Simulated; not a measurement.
Cu(NH3)(SeMe) (CH6CuNSe) was relaxed with PBE-D4 (def2-SVP, def2-SVPD) in these states: charge -1 doublet, neutral singlet, neutral triplet. The geometries follow in no particular order.

A:

```csv
atom,x (Å),y (Å),z (Å)
Cu1,0.082,-1.730,0.373
N2,-1.494,-1.068,-0.775
H3,-2.156,-1.841,-0.938
H4,-1.165,-0.740,-1.697
H5,-1.998,-0.290,-0.316
Se6,0.169,0.258,1.712
C7,1.463,1.207,0.569
H8,2.368,0.594,0.403
H9,1.736,2.155,1.074
H10,0.996,1.455,-0.405
```

B:

```xyz
10

Cu   -0.446   -0.628   -0.524
N    -0.083   -0.548   -2.441
H     0.918   -0.750   -2.664
H    -0.279    0.400   -2.837
H    -0.651   -1.224   -3.007
Se   -0.949   -0.811    1.706
C     0.210    0.680    2.347
H     1.269    0.480    2.100
H     0.102    0.767    3.445
H    -0.092    1.634    1.875
```

C:

Cartesian coordinates in Å:
```
Cu 0.7063 -0.6107 -0.0044
N 1.8705 -0.5828 1.5728
H 1.3783 -0.8535 2.4379
H 2.2835 0.3461 1.7479
H 2.6603 -1.2382 1.4688
Se -0.5731 -0.7108 -1.8444
C -1.8853 0.7119 -1.3937
H -2.4481 0.4669 -0.4732
H -2.6003 0.7763 -2.2368
H -1.3919 1.6950 -1.2749
```

Question: Judge from the bond lengths which geometry belongs to which state (an estimate).

Answer: A is the neutral triplet (Cu1–Se6 2.399 Å, Cu1–N2 2.059 Å, Se6–C7 1.970 Å); B is the charge -1 doublet (Cu1–Se6 2.293 Å, Cu1–N2 1.953 Å, Se6–C7 1.994 Å); C is the neutral singlet (Cu1–Se6 2.243 Å, Cu1–N2 1.961 Å, Se6–C7 1.987 Å).

At PBE-D4/def2-SVPD the highest occupied level of the relaxed charge -1 doublet lies above zero (up to 1.90 eV). Energy differences put its binding near zero (-0.03 eV; each at its own geometry, to the charge 0 singlet, at PBE0-D4/def2-TZVPD), which leaves it undecided. At PBE0-D4/def2-TZVP a singlet lies 2.73 eV below the neutral triplet.

Wall times with 10 atoms in the input: PBE-D4/def2-SVPD relaxation, 17 s; PBE-D4/def2-SVP relaxation (2 runs), 7 to 89 s each. They ran on 4 threads of Arm Neoverse V1. Launch command: `dft run in.yaml --threads 4 --pin off --events-out ev --progress --plain --max-ram 3916MiB`. This isn't a like-for-like benchmark. The hosts were shared, so the times are rough. The program was a development build.
